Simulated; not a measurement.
Hg2+, 78 electrons, occupied as [Xe] 4f14 5d9 5f1 (not the ground configuration).

All-electron calculation, Dirac Kohn-Sham, BLYP, spin-unpolarised, spherical densities, finite nucleus; open shells fill j = l - 1/2 first; Fermi nuclear charge, rms radius 5.4648 fm. Program: a radial shooting solver on a logarithmic mesh with Libxc functionals.

Energy parts (hartree):
total: -19656.3426
kinetic: 22661.0361
electron-nucleus: -49496.2371
Hartree: 7552.6062
exchange-correlation: -373.7479

Orbitals (lengths in bohr, moments of r in powers of bohr; r(max) is where P^2 peaks):
| orbital | occ. | eigenvalue (hartree) | r(max) | <1/r> | <r^4> | small-component weight |
|---|---|---|---|---|---|---|
| 1s1/2 | 2 | -3051.382 | 0.01022 | 97.50 | 3.998e-07 | 9.25e-02 |
| 2s1/2 | 2 | -541.2602 | 0.05937 | 24.02 | 0.00005790 | 2.13e-02 |
| 2p1/2 | 2 | -519.5476 | 0.04361 | 23.99 | 0.00003429 | 2.14e-02 |
| 2p3/2 | 4 | -447.9549 | 0.05110 | 19.41 | 0.00005384 | 1.89e-02 |
| 3s1/2 | 2 | -129.2141 | 0.1670 | 8.814 | 0.002101 | 7.11e-03 |
| 3p1/2 | 2 | -119.3911 | 0.1558 | 8.730 | 0.001827 | 7.06e-03 |
| 3p3/2 | 4 | -103.5343 | 0.1710 | 7.537 | 0.002546 | 6.36e-03 |
| 3d3/2 | 4 | -87.19859 | 0.1330 | 7.436 | 0.001682 | 6.24e-03 |
| 3d5/2 | 6 | -83.80038 | 0.1372 | 7.166 | 0.001858 | 6.05e-03 |
| 4s1/2 | 2 | -29.20678 | 0.3762 | 3.734 | 0.04684 | 2.42e-03 |
| 4p1/2 | 2 | -24.98806 | 0.3741 | 3.626 | 0.04978 | 2.33e-03 |
| 4p3/2 | 4 | -21.15761 | 0.4052 | 3.212 | 0.06868 | 2.06e-03 |
| 4d3/2 | 4 | -14.24546 | 0.3975 | 3.011 | 0.08120 | 1.86e-03 |
| 4d5/2 | 6 | -13.53132 | 0.4071 | 2.916 | 0.08948 | 1.79e-03 |
| 4f5/2 | 6 | -4.63521 | 0.3642 | 2.554 | 0.1546 | 1.42e-03 |
| 4f7/2 | 8 | -4.48101 | 0.3687 | 2.517 | 0.1637 | 1.39e-03 |
| 5s1/2 | 2 | -5.35867 | 0.8280 | 1.527 | 1.196 | 6.26e-04 |
| 5p1/2 | 2 | -3.96062 | 0.8720 | 1.403 | 1.667 | 5.42e-04 |
| 5p3/2 | 4 | -3.28064 | 0.9506 | 1.252 | 2.429 | 4.58e-04 |
| 5d3/2 | 4 | -1.37812 | 1.129 | 0.9571 | 8.001 | 2.77e-04 |
| 5d5/2 | 5 | -1.30248 | 1.163 | 0.9224 | 9.189 | 2.59e-04 |
| 5f5/2 | 1 | -0.22923 | 4.554 | 0.2327 | 1524 | 1.39e-05 |
| 5f7/2 | 0 | -0.22894 | 4.566 | 0.2318 | 1535 | 1.38e-05 |
| 6s1/2 | 0 | -1.04936 | 2.019 | 0.5651 | 48.67 | 1.06e-04 |
| 6p1/2 | 0 | -0.75379 | 2.338 | 0.4760 | 95.42 | 7.60e-05 |
| 6p3/2 | 0 | -0.67704 | 2.569 | 0.4328 | 134.1 | 6.49e-05 |

The highest occupied level is 5f5/2 at -6.238 eV. The configuration is held as typed, so some empty levels lie below it. The density falls to 0.001 e/bohr^3 at r = 4.14 bohr.

The run behind this took 0.18 s of wall time on one thread (processor not recorded).
